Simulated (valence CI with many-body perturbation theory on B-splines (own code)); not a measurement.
**No XCVIII: E2, E3, M1, M2 decay**

Computed by valence CI with perturbative core correlation (CI+MBPT): three valence electrons over a frozen Dirac-Fock core [He], radial functions for each j: 11 s, 11 p, 10 d, 8 f, 5 g, 2 h, with the one-electron correlation potential Σ1 (screened to all orders), the two-electron term Σ2, the three-electron term Σ3, Breit, model QED; selected single and double excitations, second order for the rest, scaled by the run's own slope (own B-spline code, finite nucleus).

The last digits are not significant, and no measured levels were compared; by estimate large intervals hold to a few tenths of a per cent, small ones and those within an open d or f shell to about a per cent.

Lines 1 to 50 of 108 in falling wavelength, among levels below 37091 eV, chosen from the decays that carry over 1 % of a level's rate. Wavelengths and rates use the calculated energies. Electric multipoles are in the length gauge, E1 and E2 with the static RPA response of the core. Weak lines are less certain than strong ones. Lines between different terms over intervals too small for the method are left out, as are lines whose strength nearly cancels. The highest levels of a list are the least certain.

Levels are named by their leading jj configuration (3d3/2^4 stands for four electrons in 3d with j = 3/2), which in mixed levels can hold well under half, so a name can repeat and another be missing. Letters in brackets count levels of one name in rising energy.

```csv
λ vac (nm),Upper,Lower,Type,A (s⁻¹),Branch %
0.1840,(2s 2p1/2 2p3/2) J=3/2 [a],(2s 2p1/2^2) J=1/2,M1,1.50e+12,29.0
0.1829,(2s 2p1/2 2p3/2) J=5/2,(2s 2p1/2^2) J=1/2,E2,3.88e+10,62.2
0.1808,(2s 2p3/2 3p3/2) J=7/2,(2s 2p1/2 3p3/2) J=5/2,M1,1.34e+12,1.8
0.1807,(2s 2p3/2 3d5/2) J=9/2,(2s 2p1/2 3d5/2) J=7/2,M1,1.34e+12,29.8
0.1806,(2s 2p3/2^2) J=5/2,(2s 2p1/2 2p3/2) J=5/2,M1,1.24e+12,1.3
0.1801,(2s^2 2p3/2) J=3/2,(2s^2 2p1/2) J=1/2,M1,1.31e+12,39.3
0.1801,(2s^2 2p3/2) J=3/2,(2s^2 2p1/2) J=1/2,E2,5.08e+10,1.5
0.1707,(2s 2p1/2 2p3/2) J=5/2,(2s^2 2p1/2) J=1/2,M2,8.44e+09,13.5
0.1307,(2s 2p1/2 5g9/2) J=7/2,(2s 2p1/2 3d5/2) J=3/2,E2,7.22e+12,1.8
0.1306,(2p1/2^2 5g9/2) J=9/2,(2p1/2^2 3d5/2) J=5/2,E2,9.76e+12,2.4
0.1305,(2s 2p1/2 5g9/2) J=9/2 [b],(2s 2p1/2 3d5/2) J=5/2 [b],E2,8.01e+12,2.0
0.1304,(2s 2p1/2 5g9/2) J=9/2 [a],(2s 2p1/2 3d5/2) J=5/2 [a],E2,9.18e+12,2.3
0.1303,(2s^2 5g9/2) J=9/2,(2s^2 3d5/2) J=5/2,E2,9.73e+12,2.4
0.1303,(2s 2p1/2 5g9/2) J=11/2,(2s 2p1/2 3d5/2) J=7/2,E2,9.75e+12,2.4
0.1249,(2s 2p1/2 5g7/2) J=5/2,(2s 2p1/2 3d3/2) J=1/2,E2,6.10e+12,1.5
0.1248,(2s 2p1/2 5g7/2) J=7/2 [b],(2s 2p1/2 3d3/2) J=3/2 [b],E2,6.40e+12,1.5
0.1247,(2p1/2^2 5g7/2) J=7/2,(2p1/2^2 3d3/2) J=3/2,E2,9.17e+12,2.2
0.1246,(2s 2p1/2 5g7/2) J=7/2 [a],(2s 2p1/2 3d3/2) J=3/2 [a],E2,8.39e+12,2.0
0.1246,(2s^2 5g7/2) J=7/2,(2s^2 3d3/2) J=3/2,E2,9.12e+12,2.2
0.1246,(2s 2p1/2 5g7/2) J=9/2,(2s 2p1/2 3d3/2) J=5/2,E2,9.11e+12,2.2
0.07331,(2s 2p1/2 3p1/2) J=1/2 [a],(2s 2p1/2 2p3/2) J=3/2 [a],E2,1.50e+13,1.6
0.07312,(2s^2 3p1/2) J=1/2,(2s^2 2p3/2) J=3/2,E2,1.92e+13,29.6
0.07312,(2s^2 3p1/2) J=1/2,(2s^2 2p3/2) J=3/2,M1,1.94e+12,3.0
0.07311,(2s 2p3/2 3p1/2) J=3/2 [a],(2s 2p3/2^2) J=5/2,E2,9.14e+12,1.0
0.06601,(2s 2p3/2 3p3/2) J=7/2,(2s 2p3/2^2) J=3/2,E2,8.16e+11,1.1
0.06581,(2s 2p1/2 3p3/2) J=5/2,(2s 2p1/2 2p3/2) J=3/2 [b],E2,2.79e+12,2.9
0.06540,(2s 2p3/2 3p3/2) J=7/2,(2s 2p3/2^2) J=5/2,E2,7.79e+12,10.4
0.06537,(2s 2p1/2 3p3/2) J=5/2,(2s 2p1/2 2p3/2) J=5/2,E2,6.07e+12,6.3
0.06535,(2s 2p1/2 3p3/2) J=3/2 [a],(2s 2p1/2 2p3/2) J=3/2 [a],E2,7.97e+12,1.6
0.06533,(2s 2p3/2 3p3/2) J=1/2 [b],(2s 2p3/2^2) J=3/2,E2,1.37e+13,3.1
0.06528,(2s^2 3p3/2) J=3/2,(2s^2 2p3/2) J=3/2,E2,1.09e+13,11.2
0.06523,(2s 2p1/2 3p3/2) J=5/2,(2s 2p1/2 2p3/2) J=3/2 [a],E2,1.16e+12,1.2
0.06358,(2s 2p3/2 3d5/2) J=9/2,(2s 2p3/2^2) J=5/2,M2,1.19e+12,26.5
0.06358,(2s 2p3/2 3d5/2) J=9/2,(2s 2p3/2^2) J=5/2,E3,7.82e+10,1.7
0.04823,(2s 2p1/2 4p3/2) J=5/2,(2s 2p1/2 2p3/2) J=5/2,E2,2.42e+12,1.2
0.04823,(2s 2p1/2 3p3/2) J=3/2 [a],(2s 2p1/2^2) J=1/2,E2,5.31e+12,1.1
0.04818,(2s^2 4p3/2) J=3/2,(2s^2 2p3/2) J=3/2,E2,4.64e+12,2.2
0.04816,(2s 2p1/2 3p3/2) J=5/2,(2s 2p1/2^2) J=1/2,E2,1.07e+13,11.2
0.04801,(2s 2p3/2 3p3/2) J=7/2,(2s 2p1/2 2p3/2) J=5/2,E2,5.60e+12,7.5
0.04801,(2s 2p3/2 3p3/2) J=7/2,(2s 2p1/2 2p3/2) J=5/2,M1,1.12e+12,1.5
0.04793,(2s 2p3/2 3p3/2) J=7/2,(2s 2p1/2 2p3/2) J=3/2 [a],E2,9.84e+12,13.2
0.04791,(2s^2 3p3/2) J=3/2,(2s^2 2p1/2) J=1/2,E2,1.41e+13,14.5
0.04791,(2s^2 3p3/2) J=3/2,(2s^2 2p1/2) J=1/2,M1,1.09e+12,1.1
0.04788,(2s 2p3/2 3p3/2) J=1/2 [b],(2s 2p1/2 2p3/2) J=3/2 [b],E2,1.24e+13,2.8
0.04786,(2p1/2^2 4f7/2) J=7/2,(2p1/2^2 2p3/2) J=3/2,E2,4.33e+13,3.0
0.04786,(2s 2p1/2 4f7/2) J=5/2,(2s 2p1/2 2p3/2) J=1/2,E2,2.85e+13,2.2
0.04785,(2s 2p1/2 4f7/2) J=7/2 [b],(2s 2p1/2 2p3/2) J=3/2 [b],E2,2.64e+13,2.0
0.04762,(2s 2p1/2 4f7/2) J=9/2,(2s 2p1/2 2p3/2) J=5/2,E2,5.21e+13,4.0
0.04762,(2s 2p1/2 4f7/2) J=7/2 [a],(2s 2p1/2 2p3/2) J=3/2 [a],E2,3.75e+13,2.9
0.04756,(2s^2 4f7/2) J=7/2,(2s^2 2p3/2) J=3/2,E2,5.00e+13,3.9
```

Timing: the calculation behind this needed 98 s (wall time) on one thread of Arm Neoverse V1. The host was shared with other jobs.
